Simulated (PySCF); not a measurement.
H3B3O3, charge +1, doublet, at a GFN2-xTB geometry (a state made from the parent by changing its charge; the spin is typed, not shown lowest); B3LYP/6-31G, IEF-PCM(water) in PySCF.

A correct input:

The PySCF input:
```python
from pyscf import gto, scf, dft, solvent

mol = gto.Mole()
mol.atom = '''
    B    -0.63835691    1.21132579    0.25437651
    O    -1.33908631    0.02770847    0.22171625
    B    -0.68035251   -1.10644262   -0.02640470
    O     0.63402966   -1.17432690   -0.24907972
    B     1.37415650   -0.01471077   -0.22581989
    O     0.66784538    1.08610255    0.02591929
    H    -1.20413800    2.21610985    0.47129172
    H    -1.30591597   -2.12378300   -0.05068302
    H     2.53050870   -0.05906176   -0.41981485
'''
mol.basis = '6-31g'
mol.charge = 1
mol.spin = 1
mol.verbose = 4
mol.build()

mf = dft.UKS(mol)
mf.xc = 'b3lyp'
mf = mf.PCM()
mf.with_solvent.method = 'IEF-PCM'
mf.with_solvent.eps = 78.3553
mf.kernel()
```

It converges to -301.86043 Eh.

Edit:
```diff
 mf.with_solvent.method = 'IEF-PCM'
-mf.with_solvent.eps = 78.3553
+mf.with_solvent.eps = 'water'
 mf.kernel()
```

### Question
Predict the outcome of the edited job.

### Answer
Eps was given the solvent's name. The program stops before any SCF cycle: `TypeError: unsupported operand type(s) for -: 'str' and 'float'`.

Edit:
```diff
 mf.with_solvent.method = 'IEF-PCM'
-mf.with_solvent.eps = 78.3553
+mf.with_solvent.eps = 1.78
 mf.kernel()
```

### Question
Predict the outcome of the edited job.

### Answer
The optical dielectric constant of water was typed for the static one. The run ends without an error, but with the wrong result: -301.80896 Eh against -301.86043 Eh for the correct input (32.30 kcal/mol).
